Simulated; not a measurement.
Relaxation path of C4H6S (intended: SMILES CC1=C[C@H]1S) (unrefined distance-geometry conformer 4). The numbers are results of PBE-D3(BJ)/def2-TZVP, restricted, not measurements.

```xyz
11

C      0.6499     0.8340     1.2108
C      0.2949    -0.2197     0.2047
C      0.0316    -1.4603    -0.1541
C     -0.0100    -0.4427    -1.2349
S     -1.6354     0.0968    -1.8399
H      0.8139     0.3816     2.2040
H     -0.2003     1.5462     1.3499
H      1.5477     1.3622     0.8416
H     -0.0669    -2.4988     0.1966
H      0.8128    -0.4987    -1.9462
H     -2.2384     0.8995    -0.8325
```
Charge 0, spin multiplicity 1.

Energy above the end point at selected evaluations of the optimiser (the trial steps that went uphill are not among those shown):

```
evaluation | kcal/mol
        1 | ############################## 8.64
        3 | #### 1.11
        5 | ### 0.76
        6 | ## 0.65
        8 | # 0.40
       10 | # 0.25
       12 |  0.10
       14 |  0.02
       16 |  0.00
       17 |  0.00
       19 |  0.00
       21 |  0.00
```

Distances along the way (Å; evaluations 9 and 13 are trial steps that went uphill, so the short C1–C2 at 13 is an overshoot):

```tsv
evaluation	S5–H11	C1–C2	C4–S5
1	1.42	1.50	1.82
5	1.35	1.47	1.85
9	1.35	1.47	1.84
13	1.36	1.44	1.84
17	1.35	1.47	1.84
21	1.35	1.47	1.84
```

Outcome: the intended bonds are there; minimum (C1). Another start of this set ends 25.2 kcal/mol lower at this level (C=C/C=C/S; C1).
